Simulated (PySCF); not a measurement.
# Dipole moment and polarisability of Au(CO)F

Compound: Au(CO)F, CAuFO (singlet state).
Structure used (PBE0-D3(BJ)/def2-SVP), in Å, numbered top down from 1:
```xyz
4
CAuFO angstrom
Au    -0.0064    0.0054   -0.7351
C      0.0046   -0.0005    1.1246
O      0.0155   -0.0106    2.2575
F     -0.0137    0.0057   -2.6471
```

Level: CAM-B3LYP/def2-SVPD (PySCF), static field, nuclei fixed, core orbitals frozen in the response. The polarisability tensor in these axes (au):

```
x   32.77  0.00  0.19
y    0.00 32.77 -0.12
z    0.19 -0.12 63.51
```

Problem. Give the principal values, the mean and the anisotropy Δα = √{½[(α1 − α2)² + (α2 − α3)² + (α1 − α3)²]}.

Solution. Principal values 32.76, 32.76 and 63.51 au; mean 43.01 au = 6.37 Å³ = 7.09 × 10⁻⁴⁰ C²·m²/J; Δα = 30.74 au (71 % of the mean).

Problem. What is the dipole moment, and where does it point?

Solution. (0.02, 0.00, 4.21) D, 4.21 D in size, pointing from the negative to the positive side. Measured along this direction, the outermost atoms are F4 at the negative end and O3 at the positive end.

Problem. Find the Langevin capture rate constant for H3O+ (19.018 u) meeting this molecule (243.960 u), k = 2.342 × 10⁻⁹ cm³/s × √(α in Å³ / reduced mass in u).

Solution. The reduced mass is 17.64 u, so k = 1.41 × 10⁻⁹ cm³/s. The formula leaves out the permanent dipole, which adds to the capture rate.

Problem. What would n − 1 = 2πNα be for an ideal gas of these molecules at 500 K and 1 atm, electronic part alone?

Solution. N = p/kT = 1.4678 × 10¹⁹ cm⁻³, so n − 1 = 2π × N × 6.37 × 10⁻²⁴ cm³ = 588 × 10⁻⁶ at long wavelengths, for an ideal gas.

Problem. How large is μ²/3kT at 298 K beside α?

Solution. In Gaussian units μ²/3kT = 143.62 Å³ against 6.37 Å³, a ratio of 22.53; the Debye molar polarisation (4π/3)N_A(α + μ²/3kT) is 378.4 cm³/mol, leaving out the vibrational part.

Geometry: PBE0-D3(BJ)/def2-SVP; no solvent, vibrations or thermal averaging. Atoms past krypton carry effective core potentials; spin–orbit coupling is left out.

The TDDFT CAM-B3LYP/def2-SVPD run behind this (4 atoms in its input) took 43 s of wall time on one thread (processor not recorded).
